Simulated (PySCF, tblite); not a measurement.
Isomers of C4H4Cl2O. Calculated harmonic vibrations of the isolated species, GFN2-xTB (tblite), most abundant isotopes, no scaling. Errors from tens to a few hundred cm⁻¹ against measured bands are possible. One conformer each.

Electronic energies: PBE0/pcSseg-1 single points on the GFN2-xTB geometries (PySCF, gas phase).

```csv
SMILES,"electronic energy, lowest = 0 (kJ/mol)"
C/C=C(/Cl)C(=O)Cl,25.2
C/C(=C/Cl)C(=O)Cl,20.6
C/C(Cl)=C/C(=O)Cl,0.0
```

Task: How do GFN2-xTB zero-point energies change the relative energies?

Result: 
| SMILES | ZPE (kJ/mol) | of it from modes above 1550 cm⁻¹ | electronic (kJ/mol) | with ZPE, lowest = 0 (kJ/mol) | lowest mode (cm⁻¹) | rings |
| --- | --- | --- | --- | --- | --- | --- |
| C/C(Cl)=C/C(=O)Cl | 182.7 | 93.4 | 0.0 | 0.0 | 45 | 0 |
| C/C(=C/Cl)C(=O)Cl | 183.2 | 93.0 | 20.6 | 21.1 | 30 | 0 |
| C/C=C(/Cl)C(=O)Cl | 181.9 | 92.9 | 25.2 | 24.4 | 36 | 0 |

The zero-point energies span 1.3 kJ/mol, from `C/C=C(/Cl)C(=O)Cl` to `C/C(=C/Cl)C(=O)Cl`. The order is unchanged.

Task: And how do the electronic energies of GFN2-xTB itself compare?

Result: `C/C(Cl)=C/C(=O)Cl` 0.0; `C/C(=C/Cl)C(=O)Cl` 17.1; `C/C=C(/Cl)C(=O)Cl` 21.0 kJ/mol, lowest = 0. Against the energies above, taken from the same isomer `C/C(Cl)=C/C(=O)Cl`, the largest difference is 4.2 kJ/mol.

Task: What do entropy and thermal enthalpy add at 298.15 K and 1 bar (rigid rotor, harmonic oscillator, one conformer each)?

Result: 
```csv
SMILES,point group,symmetry number,S (J/(mol K)),H − H(0) (kJ/mol),ZPE + H − H(0) − TS (kJ/mol)
C/C(Cl)=C/C(=O)Cl,Cs,1,379.6,23.48,93.0
C/C(=C/Cl)C(=O)Cl,C1,1,375.9,23.08,94.2
C/C=C(/Cl)C(=O)Cl,C1,1,383.4,23.72,91.3
```

Wall-clock times with 11 atoms in the input, where recorded: PBE0/pcSseg-1 NMR shielding in PySCF (3 runs), 15 to 28 s each. They ran on one thread of Arm Neoverse V1 or Intel Xeon 6975P-C (where recorded). Some hosts were shared, so the times are rough.
